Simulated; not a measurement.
Reactions of `N#C[Si](F)(Cl)Cl`.

Computed with an electronic-structure code on PBE0-D4/def2-TZVP structures; ΔE is electronic, products minus reactants. CBS: MP2 limit from def2 TZ/QZ plus the TZ coupled-cluster correction, frozen cores. This one scheme is used for every species. DFT in def2-TZVPP. Each species was taken in one conformer, which may not be the lowest.

```json
{"reaction": "`N#C[Si](F)(Cl)Cl` + `OC(F)[SiH3]` → `N#CC(O)(F)[SiH3]` + `F[SiH](Cl)Cl`", "B2PLYP (kJ/mol)": "50", "CCSD(T)/CBS(def2) (kJ/mol)": "51"}
{"reaction": "`N#C[Si](F)(Cl)Cl` + NH₃ → `N[Si](F)(Cl)Cl` + `C#N`", "B2PLYP (kJ/mol)": "-48", "CCSD(T)/CBS(def2) (kJ/mol)": "-49"}
{"reaction": "`N#C[Si](F)(Cl)Cl` + `O[SiH2]S` → `O[SiH2]S[Si](F)(Cl)Cl` + `C#N`", "B2PLYP (kJ/mol)": "-36", "CCSD(T)/CBS(def2) (kJ/mol)": "-45"}
{"reaction": "`N#C[Si](F)(Cl)Cl` + `CB(N)[SiH3]` → `CB(N)[SiH2]C#N` + `F[SiH](Cl)Cl`", "B2PLYP (kJ/mol)": "-27", "CCSD(T)/CBS(def2) (kJ/mol)": "-27"}
```

Largest T1 diagnostic: 0.014, for `C#N`.

Wall-clock times of runs on species here: PBE0-D4/def2-TZVP vibrational analysis (9 runs), 3.6 s to 3.9 min each. They ran on 2 to 4 threads of various AMD EPYC, Arm Neoverse and Intel Xeon processors (where recorded). Some shared hosts; development build.
